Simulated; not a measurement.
Consider the substitution at a C–F bond: `B[SiH2]CF` + NH₃ → `B[SiH2]CN` + H–F.

Calculated with an electronic-structure code (gas phase, PBE0-D4/def2-TZVP geometries, no zero-point term in ΔE). CCSD(T)/CBS is the MP2 limit (def2-TZVPP, def2-QZVPP) plus CCSD(T) − MP2 in def2-TZVPP, frozen cores. This one scheme is used for every species. Functionals use def2-TZVPP. One conformer a species, not always the lowest.

`B[SiH2]CF`:

Z-matrix (Å, degrees):
```
Si
C 1 1.898
B 1 2.011 2 112.6
H 1 1.492 2 109.0 3 -121.1
H 1 1.491 2 109.1 3 121.5
F 2 1.391 1 111.4 3 179.9
H 2 1.096 1 110.9 3 59.5
H 2 1.096 1 110.9 3 -59.7
H 3 1.196 1 119.4 2 179.4
H 3 1.196 1 123.5 2 -0.7
```

NH₃:

Z-matrix (Å, degrees):
```
N
H 1 1.013
H 1 1.013 2 107.1
H 1 1.013 2 107.1 3 -114.5
```

`B[SiH2]CN`:

Z-matrix (Å, degrees):
```
Si
C 1 1.887
B 1 2.009 2 114.5
H 1 1.500 2 108.2 3 118.1
H 1 1.491 2 110.3 3 -125.6
N 2 1.457 1 111.4 3 -175.8
H 2 1.096 1 107.1 3 65.4
H 2 1.103 1 108.3 3 -48.5
H 3 1.197 1 123.2 2 8.5
H 3 1.197 1 119.9 2 -172.9
H 6 1.012 2 111.0 1 59.1
H 6 1.012 2 111.4 1 178.4
```

H–F:

Z-matrix (Å, degrees):
```
F
H 1 0.920
```

CCSD(T)/CBS gives -21.0 kJ/mol.

(1) Another level gave -6.2 kJ/mol. Which?
A. ωB97X-V/def2-TZVPP
B. MP2/def2-TZVPP
C. BLYP-D4/def2-TZVPP
D. LDA (SPW92)/def2-TZVPP

Largest T1 diagnostic among the species: 0.012.

Results:

(1) C. BLYP-D4 -6.2, LDA (SPW92) -19.9, ωB97X-V -10.5, MP2/def2-TZVPP -26.8 kJ/mol.

Leaving LDA and LC-ωPBE aside and taking each functional with its dispersion term where it has one, the values, not all of them listed here, spread over 15.2 kJ/mol, from PBE-QIDH to B97M-V. LDA lies −10.1 kJ/mol from PBE without D4. At CCSD(T), def2-SVP lies +3.1 kJ/mol from the extrapolated value and def2-TZVPP +2.0 kJ/mol. From PBE to PBE0 (25 % exact exchange), in def2-TZVPP and without D4, ΔE moves by −4.5 kJ/mol.

CCSD(T)/CBS has its own doubt, a few kJ/mol and more with outer-core shells, so smaller differences from it don't rank the levels.

Wall-clock times of runs on species here (2 to 12 atoms): BLYP-D4/def2-TZVPP single point (4 runs), 0.15 to 3.2 s each; CCSD(T)/def2-SVP single point (4 runs), 0.15 to 5.5 s each; CCSD(T)/def2-QZVPP single point (2 runs), 0.75 to 10 s each; B97M-V/def2-TZVPP single point (4 runs), 0.45 to 14 s each; PBE0-D4/def2-TZVP relaxation (4 runs), 0.76 s to 1.7 min each; PBE0-D4/def2-TZVP vibrational analysis (4 runs), 1.2 s to 3.7 min each. They ran on 2 threads of various AMD EPYC and Arm Neoverse processors (where recorded). Some hosts were shared with other jobs. The program was a development build.
